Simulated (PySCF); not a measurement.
**Static response to an electric field**

Species: C₃H₁₂N₂OSi.
Geometry (GFN2-xTB, Å), atoms numbered from 1 in this order:
```xyz
19
C3H12N2OSi angstrom
C      2.694    0.936   -0.782
N      1.275    0.679   -0.787
Si     0.559   -0.327    0.413
O      0.952    0.238    1.886
N     -1.141   -0.209    0.168
C     -2.019   -0.530    1.265
C     -1.765   -0.470   -1.103
H      3.031    0.985    0.250
H      2.904    1.891   -1.269
H      3.269    0.154   -1.290
H      0.918    0.635   -1.728
H      1.103   -1.685    0.536
H      0.777    1.153    2.092
H     -1.507   -0.351    2.204
H     -2.335   -1.581    1.238
H     -2.916    0.095    1.221
H     -2.676    0.130   -1.199
H     -2.043   -1.527   -1.212
H     -1.089   -0.208   -1.911
```

Level: CAM-B3LYP/def2-SVPD (PySCF), static field, nuclei fixed, core orbitals frozen in the response. The polarisability tensor in these axes (au):

```
x   92.53  5.92 -2.49
y    5.92 73.72 -1.93
z   -2.49 -1.93 79.70
```

Task: Diagonalise the tensor; give its mean and Δα, where Δα² is half the sum of the squared differences of the eigenvalues.

Result: Principal values 71.83, 79.31 and 94.81 au; mean 81.98 au = 12.15 Å³ = 13.52 × 10⁻⁴⁰ C²·m²/J; Δα = 20.30 au (25 % of the mean).

Task: What is the dipole moment, and where does it point?

Result: (-0.63, 0.70, -1.41) D, 1.70 D in size, pointing from the negative to the positive side. Measured along this direction, the outermost atoms are O4 at the negative end and H17 at the positive end.

Task: Find the Langevin capture rate constant for H3+ (3.023 u) meeting this molecule (120.072 u), k = 2.342 × 10⁻⁹ cm³/s × √(α in Å³ / reduced mass in u).

Result: The reduced mass is 2.95 u, so k = 4.75 × 10⁻⁹ cm³/s. The formula leaves out the permanent dipole, which adds to the capture rate.

Task: Refractivity n − 1 of an ideal gas of it at 500 K and 1 atm, from the electronic α?

Result: N = p/kT = 1.4678 × 10¹⁹ cm⁻³, so n − 1 = 2π × N × 12.15 × 10⁻²⁴ cm³ = 1120 × 10⁻⁶ at long wavelengths, for an ideal gas.

Task: Form Σ f/ω² (atomic units) for the 8 lowest TDDFT singlets, given as eV and f, and set it beside the mean polarisability, which is this sum over all singlets: 5.96, 0.0118; 6.22, 0.0013; 6.37, 0.0181; 6.76, 0.0361; 6.89, 0.0127; 7.23, 0.0140; 7.37, 0.0389; 7.57, 0.0023.

Result: They add up to 2.14 au, 2.6 % of the 81.98 au; the largest single term is 0.59 au, from the state at 6.76 eV. Terms in order: 0.24, 0.02, 0.33, 0.59, 0.20, 0.20, 0.53, 0.03 au. Higher excitations give the rest. The strengths listed sum to 0.135.

Task: Along which axes do the principal values lie, and how far do the nuclei extend along each?

Result: Largest value along (0.94, 0.28, -0.19), where the nuclei span 6.45 Å; middle along (0.23, -0.10, 0.97), 4.17 Å; least along (-0.25, 0.95, 0.15), 3.03 Å. The response follows the extents in order.

Geometry: GFN2-xTB, one conformer, isolated molecule.

Run time: the TDDFT CAM-B3LYP/def2-SVPD run behind this (19 atoms in its input) took 88 s (wall time) on one thread of Arm Neoverse V2, with a peak memory of 1.2 GiB. The host was shared, so the time is rough.
